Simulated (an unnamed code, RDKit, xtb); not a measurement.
System: C6H14S (charge 0, singlet). SMILES: CCCCCSC

Atoms: C1, C2, C3, C4, C5, S6, C7, H8, H9, H10, H11, H12, H13, H14, H15, H16, H17, H18, H19, H20, H21. Bonds: C1-C2, C1-H8, C1-H9, C1-H10, C2-C3, C2-H11, C2-H12, C3-C4, C3-H13, C3-H14, C4-C5, C4-H15, C4-H16, C5-S6, C5-H17, C5-H18, S6-C7, C7-H19, C7-H20, C7-H21.

Optimised bond lengths (Å) and angles (degrees) at several levels: GFN-FF with xtb; MMFF94 with RDKit; UFF with RDKit; GFN1-xTB with xtb; GFN2-xTB with xtb; B3LYP-D3(BJ)/def2-TZVP with the unnamed code.

| coordinate | GFN-FF | MMFF94 | UFF | GFN1-xTB | GFN2-xTB | B3LYP-D3(BJ)/def2-TZVP |
|---|---|---|---|---|---|---|
| C1-C2 | 1.521 | 1.520 | 1.526 | 1.528 | (withheld) | 1.526 |
| C1-H8 | 1.093 | 1.094 | 1.110 | 1.090 | (withheld) | 1.091 |
| C1-H9 | 1.092 | 1.095 | 1.111 | 1.091 | (withheld) | 1.093 |
| C2-C3 | 1.529 | 1.529 | 1.533 | 1.532 | 1.527 | 1.527 |
| C2-H11 | 1.098 | 1.096 | 1.112 | 1.095 | (withheld) | 1.095 |
| C3-C4 | 1.530 | 1.531 | 1.533 | 1.533 | (withheld) | 1.528 |
| C3-H13 | 1.097 | 1.097 | 1.113 | 1.096 | (withheld) | 1.096 |
| C4-C5 | 1.523 | 1.527 | 1.530 | 1.528 | (withheld) | 1.524 |
| C2-C1-H8 | 112.1 | 110.3 | 109.6 | 110.2 | (withheld) | 111.5 |
| C2-C1-H9 | 111.2 | 111.0 | 110.3 | 110.5 | 110.5 | 111.1 |

### Question
Some entries are withheld; supply them.

### Answer

- C1-C2, GFN2-xTB: 1.524
- C1-H8, GFN2-xTB: 1.087
- C1-H9, GFN2-xTB: 1.088
- C2-H11, GFN2-xTB: 1.093
- C3-C4, GFN2-xTB: 1.527
- C3-H13, GFN2-xTB: 1.093
- C4-C5, GFN2-xTB: 1.520
- C2-C1-H8, GFN2-xTB: 110.6
